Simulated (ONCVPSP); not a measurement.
# radium (Ra): excitation energies, all-electron against ONCV

Ra (Z = 88), optimised norm-conserving Vanderbilt (ONCV), made with ONCVPSP 4.0.1 (LDA (Perdew-Zunger), scalar-relativistic). Core [Rn], reference 7s2. Waves: 7s: rc 4.00 bohr, ncon 4, nbas 9, qcut 1.4 1/bohr, 3 projectors, debl 0.3 Ha; p scattering state at 0.03 Ha: rc 4.35 bohr, ncon 4, nbas 8, qcut 1.9 1/bohr, 1 projector; d scattering state at 0.07 Ha: rc 3.60 bohr, ncon 4, nbas 7, qcut 2.9 1/bohr, 1 projector. Local part: polynomial inside 3.30 bohr (lpopt 5, dvloc0 2 Ha). Core correction: Teter function fitted to the true core (icmod 2), fcfact 0.7.

In the p channel the program set the typed energies aside and used 0.050 Ha. In the d channel the program set the typed energies aside and used 0.050 Ha.

Energies are relative to the spin-unpolarised reference configuration 7s2; without spin polarisation the order of configurations can differ from experiment.

Task: Give the all-electron excitation energy and the error of the potential for: 7s1; 7s1.5; 7s1 7p1; 7s0 7p1.

Result:

| valence configuration | charge | ΔE all-electron (eV) | error AE − PS (meV) |
| --- | --- | --- | --- |
| 7s1 | +1 | 5.646 | -10 |
| 7s1.5 | +0.5 | 2.255 | -1.8 |
| 7s1 7p1 | 0 | 2.445 | -7.4 |
| 7s0 7p1 | +1 | 8.831 | -73 |

Note: ghosts flagged at negative energy: s at -535.8 eV; GHOST(+) flagged for s at 37.1 eV, s at 118.5 eV, s at 213.4 eV, s at 315.9 eV. A true bound ghost makes a file unfit for plane-wave use.

The ONCVPSP run behind this needed 5.7 s on one thread (processor not recorded).
